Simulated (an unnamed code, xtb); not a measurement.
**AlBF2H3Sn+: which of two structures lies lower**

Structure X is a singlet given by its coordinates and structure Y is a singlet given by its coordinates. Both are isolated ions in the gas phase, relaxed with PBE0-D3(BJ)/def2-SVP.

X (Å):

| atom | x (Å) | y (Å) | z (Å) |
| --- | --- | --- | --- |
| Al | -0.0374 | 0.2835 | -0.0265 |
| B | -2.4142 | 2.9607 | 1.7468 |
| F | 1.4505 | 0.3086 | 0.6613 |
| F | -0.5500 | 0.0085 | -1.5591 |
| Sn | -2.0998 | 0.7189 | 1.7708 |
| H | -1.2911 | 2.6580 | 2.2100 |
| H | -2.7006 | 2.4435 | 0.6432 |
| H | -3.0261 | 3.8948 | 2.1695 |

Close contacts (Å): Al1–F3 1.64, Al1–F4 1.64, Al1–Sn5 2.77, B2–Sn5 2.26, B2–H6 1.25, B2–H7 1.25, B2–H8 1.19, Sn5–H6 2.15, Sn5–H7 2.15.

Y (Å):

```xyz
8

Al    0.1838    0.8953    1.2666
B     0.7540    0.5518   -1.8542
F     1.7748    1.3128    1.1241
F    -0.0525    0.7098   -0.7166
Sn   -2.0611    0.3456    2.8600
H    -1.5234   -1.3045    2.4462
H     0.1897    0.7998   -2.8769
H     1.8684    0.1819   -1.6336
```

Close contacts (Å): Al1–F3 1.65, Al1–F4 2.01, Al1–Sn5 2.81, B2–F4 1.40, B2–H7 1.19, B2–H8 1.19, Sn5–H6 1.78.

**Question.** Estimate which is lower in electronic energy at CCSD(T)/def2-SVP + ΔMP2/def2-TZVPP, and by roughly how much.

**Answer.** Not settled: CCSD(T)/def2-SVP + ΔMP2/def2-TZVPP gives E(Y) − E(X) = +0.164 eV, but this leans on the basis-set step: CCSD(T) alone gives −0.204 eV.

How the difference moves with the method:

| level | geometry | E(Y) − E(X) (eV) | departure from the last row (eV) | job, with rough time for the two |
| --- | --- | --- | --- | --- |
| PBE0-D3(BJ)/def2-SVP | PBE0-D3(BJ)/def2-SVP | −0.037 | −0.201 | optimisation, 6 min |
| HF/def2-SVP | PBE0-D3(BJ)/def2-SVP | −0.668 | −0.832 | part of the CCSD(T) run |
| MP2/def2-SVP | PBE0-D3(BJ)/def2-SVP | −0.143 | −0.307 | part of the CCSD(T) run |
| CCSD(T)/def2-SVP | PBE0-D3(BJ)/def2-SVP | −0.204 | −0.368 | single point |
| CCSD(T)/def2-SVP + ΔMP2/def2-TZVPP | PBE0-D3(BJ)/def2-SVP | +0.164 |  | single point, 34 s |

PBE0-D3(BJ)/def2-SVP, HF/def2-SVP, MP2/def2-SVP, CCSD(T)/def2-SVP put the two in the other order. The largest departure from CCSD(T)/def2-SVP + ΔMP2/def2-TZVPP is that of HF/def2-SVP, 0.832 eV. Levels run at GFN2-xTB geometries aren't shown. The last row adds to CCSD(T) the change of the MP2 difference between the two basis sets, here +0.368 eV, a large step that makes the value less sure.

With harmonic frequencies from PBE0-D3(BJ)/def2-SVP (ideal gas, rigid rotor, one conformer each, 298.15 K, 1 atm): on the last row, ΔE + ΔZPE = +0.105 eV. A mode under 50 cm⁻¹ makes harmonic enthalpies and free energies unreliable, so none is given.

The correlated steps freeze 12 core orbitals; the filled d shell of Sn is correlated, in a basis made for valence electrons. Atoms past krypton carry core potentials in the def2 sets and no spin–orbit term is included. Run with the unnamed code; the last row on 2 threads of Intel(R) Xeon(R) Platinum 8259CL CPU @ 2.50GHz (Skylake/Cascade Lake) on a shared host.

Timing: on 2 threads of Intel Xeon Platinum 8259CL (Skylake/Cascade Lake). The machines were shared, and the unnamed code was a development build.
